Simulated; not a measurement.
Polarisabilities and homonuclear dispersion coefficients (atomic units). Code: a radial shooting solver on a logarithmic mesh with Libxc functionals. Model: scalar-relativistic Kohn-Sham, LB94 model potential, spin-polarised, spherical densities, finite nucleus; open shells are filled with parallel spins first (spin-orbit coupling, left out, can overturn this in heavy ions); Fermi nuclear charge, rms radius of each element as measured or else 0.836 A^(1/3) + 0.57 fm. Response by self-consistent Sternheimer equations with the Hartree and adiabatic LDA kernel, the relativistic mass of each level held fixed and spin-orbit coupling left out. For heavy and open-shell atoms this level of theory can miss by tens of per cent. "Uncoupled" leaves out the induced potential. Quadrupole and octupole values are given only where no p, d or f shell is open.

Hs3+: configuration [Rn] 5f14 6d4 7s1; alpha1 (bohr^3) 12.51; alpha1, uncoupled 20.75; C6 95.37
Be+: configuration [He] 2s1; alpha1 (bohr^3) 22.41; alpha1, uncoupled 26.69; alpha2 (bohr^5) 61.28; alpha3 (bohr^7) 517.4; C6 58.09; C8 1197
N2+: configuration [He] 2s2 2p1; alpha1 (bohr^3) 2.605; alpha1, uncoupled 4.398; C6 3.590
Cs: configuration [Xe] 6s1; alpha1 (bohr^3) 237.0; alpha1, uncoupled 290.0; alpha2 (bohr^5) 8054; alpha3 (bohr^7) 181500; C6 3313; C8 498900; recommended alpha1 400.9 +/- 0.7
Bk2+: configuration [Rn] 5f9; alpha1 (bohr^3) 11.28; alpha1, uncoupled 28.13; C6 81.64
Sg+: configuration [Rn] 5f14 6d3 7s2; alpha1 (bohr^3) 30.93; alpha1, uncoupled 58.20; C6 321.9
Sn: configuration [Kr] 4d10 5s2 5p2; alpha1 (bohr^3) 49.97; alpha1, uncoupled 74.12; C6 508.9; recommended alpha1 53 +/- 6
Cl+: configuration [Ne] 3s2 3p4; alpha1 (bohr^3) 8.818; alpha1, uncoupled 13.94; C6 41.89

Recommended values: Schwerdtfeger and Nagle, table of static dipole polarisabilities (2023 update), measured or computed.

Cost: 8 timed runs behind this needed 0.25 to 4.5 s of wall time each (median 2.6 s), on one thread (processor not recorded).
